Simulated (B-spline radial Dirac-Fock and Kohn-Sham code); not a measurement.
# Scattering functions of Cf⁶⁶⁺

System: the Cf⁶⁶⁺ ion, [Ar] 3d10 4s2 4p2.

Input of the calculation (task.json; shells as n, l, electrons):

```json
{"items": [{
  "Z": 98,
  "q": 66,
  "cfg": [[1, 0, 2], [2, 0, 2], [2, 1, 6], [3, 0, 2], [3, 1, 6], [3, 2, 10], [4, 0, 2], [4, 1, 2]],
  "A": 251,
  "rrms": 5.8435,
  "do": ["scatter"],
  "s": [0.0, 0.05, 0.1, 0.15, 0.2, 0.25, 0.3, 0.35, 0.4, 0.45, 0.5, 0.6, 0.7, 0.8, 0.9, 1.0, 1.1, 1.2, 1.4, 1.6, 1.8, 2.0, 2.5, 3.0, 3.5, 4.0, 5.0, 6.0],
  "pz": [0, 0.1, 0.2, 0.3, 0.4, 0.5, 0.6, 0.8, 1.0, 1.2, 1.4, 1.6, 1.8, 2.0, 2.5, 3.0, 4.0, 5.0, 7.0, 10.0, 15.0, 20.0, 30.0, 40.0, 60.0, 100.0],
  "hv_scatter": [2000, 5000, 8047.8, 10000, 20000, 30000, 200000, 1000000]
}]}
```

Launch: `python xray_run.py task.json out`

These are calculated numbers from a radial finite-basis atomic code; the model is Dirac-Fock densities. f₀ is the Fourier transform of the spherical electron density, S the Waller-Hartree incoherent function, and s = sin θ/λ. The electron scattering factor follows from the Mott-Bethe formula f_e = 0.023934 Å⁻¹·(Z − f₀)/s².

```csv
s (Å⁻¹),f₀,S,f_e (Å)
0,32.000,0.000,–
0.05,31.987,0.014,631.980
0.1,31.949,0.055,158.086
0.15,31.885,0.122,70.328
0.2,31.797,0.217,39.613
0.25,31.684,0.336,25.395
0.3,31.546,0.480,17.672
0.35,31.386,0.648,13.015
0.4,31.202,0.837,9.992
0.45,30.996,1.047,7.919
0.5,30.770,1.275,6.436
0.6,30.257,1.782,4.504
0.7,29.672,2.343,3.337
0.8,29.024,2.944,2.579
0.9,28.323,3.574,2.059
1,27.578,4.218,1.685
1.1,26.799,4.869,1.408
1.2,25.997,5.517,1.197
1.4,24.353,6.786,0.899
1.6,22.709,7.995,0.704
1.8,21.111,9.139,0.568
2,19.590,10.218,0.469
2.5,16.214,12.670,0.313
3,13.448,14.809,0.225
3.5,11.203,16.679,0.170
4,9.401,18.332,0.133
5,6.942,21.137,0.087
6,5.622,23.336,0.061
```

f₀ starts at the number of electrons, 32, and has fallen to half at s ≈ 2.54 Å⁻¹. The sum of ⟨r²⟩ over the electrons is 0.6932 bohr². For an ion f_e diverges as s goes to zero, because of the net charge.
